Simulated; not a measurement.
A set of 12 reactions (atomization), with CCSD(T)/CBS values in kJ/mol:

```csv
reaction,ΔE
`N=C=CC(=N)O` → 3 C• + 4 H• + 2 N• + O•,4281.4
`CB[Se][AlH][SH]` → Al• + B• + C• + 6 H• + S• + Se•,3729.6
`N=C1S[SiH]1Cl` → C• + Cl• + 2 H• + N• + S• + Si•,2495.7
`FC(Cl)(Br)Br` → 2 Br• + C• + Cl• + F•,1373.5
`O=CS[SiH2]O` → C• + 4 H• + 2 O• + S• + Si•,3401.7
`N[SiH](S)CCl` → C• + Cl• + 6 H• + N• + S• + Si•,3713.2
`F[CH2][SnH3]` → C• + F• + 5 H• + Sn•,2359.8
`C[C](=S)[GeH3]` → 2 C• + Ge• + 6 H• + S•,3375.4
`[BH]1C[SiH2][AlH]1` → Al• + B• + C• + 6 H• + Si•,3176.4
`C[N](C)[InH][SH]` → 2 C• + 8 H• + In• + N• + S•,4315.7
`FB1CS1` → B• + C• + F• + 2 H• + S•,2416.8
`C[Si](F)(Cl)[O][AlH2]` → Al• + C• + Cl• + F• + 5 H• + O• + Si•,4173.9
```

Program: an electronic-structure code. Geometries: PBE0-D4/def2-TZVP. ΔE: electronic, gas phase. CCSD(T)/CBS adds triple-zeta CCSD(T) − MP2 to the extrapolated MP2 energy (def2 sets, frozen cores). This one scheme is used for every species, atoms too. DFT in def2-TZVPP. Open shells (•) are unrestricted, without spin–orbit coupling. Spin–orbit coupling would lower the free atoms: a little for Al, B, C, Cl, F, O, S, Si; clearly for Br, Ge, Se; strongly for In, Sn. def2 core potentials past Kr. For Br, Ge, In, Se, Sn outer-core shells are correlated without core-valence functions, so the limit isn't a true one: a few kJ/mol of doubt a bond, and 10 to 20 or more in all where bonds break to atoms. Scalar relativity is left out up to krypton. Each species was taken in one conformer, which may not be the lowest. Close contacts that the SMILES don't draw, and that count in the energies: H···Al 1.94 Å in `CB[Se][AlH][SH]`.

(1) Give the mean, mean absolute and largest difference (level minus CCSD(T)/CBS, kJ/mol) for: PBE0-D4, B2PLYP, PBE, r2SCAN, PBE0, HF/def2-TZVPP, MP2/def2-TZVPP, SCS-MP2/def2-TZVPP, CCSD/def2-TZVPP, CCSD(T)/def2-TZVPP, HF/def2-QZVPP, SCS-MP2/def2-QZVPP, HF/CBS(def2), CCSD/CBS(def2). (Estimate.)

The largest T1 diagnostic in the set is 0.018, for Al• (customary mark 0.045).

CCSD(T)/CBS is a level of theory with its own doubt, and the functionals carry their triple-zeta basis error, so these figures describe this set and don't rank the functionals.

## Answers

(1) The calculation gave: 
| level | mean | mean absolute | largest |
| --- | --- | --- | --- |
| PBE0-D4 | 6.8 | 28.7 | 78.0 |
| B2PLYP | -46.2 | 46.2 | -73.8 |
| PBE | 54.9 | 62.4 | 237.2 |
| r2SCAN | 12.7 | 23.3 | 44.7 |
| PBE0 | -12.0 | 33.4 | -86.3 |
| HF/def2-TZVPP | -953.2 | 953.2 | -1483.6 |
| MP2/def2-TZVPP | -30.9 | 41.1 | -94.4 |
| SCS-MP2/def2-TZVPP | -57.0 | 57.0 | -93.2 |
| CCSD/def2-TZVPP | -157.0 | 157.0 | -245.4 |
| CCSD(T)/def2-TZVPP | -95.8 | 95.8 | -139.1 |
| HF/def2-QZVPP | -948.5 | 948.5 | -1476.4 |
| SCS-MP2/def2-QZVPP | 6.1 | 17.8 | 50.9 |
| HF/CBS(def2) | -947.7 | 947.7 | -1475.4 |
| CCSD/CBS(def2) | -61.2 | 61.2 | -106.3 |

Wall-clock times of runs on species here (5 to 13 atoms): PBE0-D4/def2-TZVPP single point (12 runs), 1.2 to 6.5 s each on 2 to 4 threads, plus one NVIDIA H100 GPU for one of the runs; MP2/def2-QZVPP single point (12 runs), 8.5 to 44 s each on 2 to 4 threads, plus one NVIDIA H100 GPU for one of the runs; PBE0-D4/def2-TZVP relaxation (12 runs), 11 s to 4.5 min each on 2 to 4 threads, plus one NVIDIA H100 GPU for one of the runs; PBE0-D4/def2-TZVP vibrational analysis (6 runs), 62 s to 2.8 min each on 2 to 4 threads; CCSD(T)/def2-TZVPP single point (12 runs), 8 s to 7.1 min each on 2 to 4 threads, plus one NVIDIA H100 GPU for one of the runs. They ran on various AMD EPYC, Arm Neoverse and Intel Xeon processors (where recorded). Some hosts and some GPUs were shared with other jobs. The program was a development build.
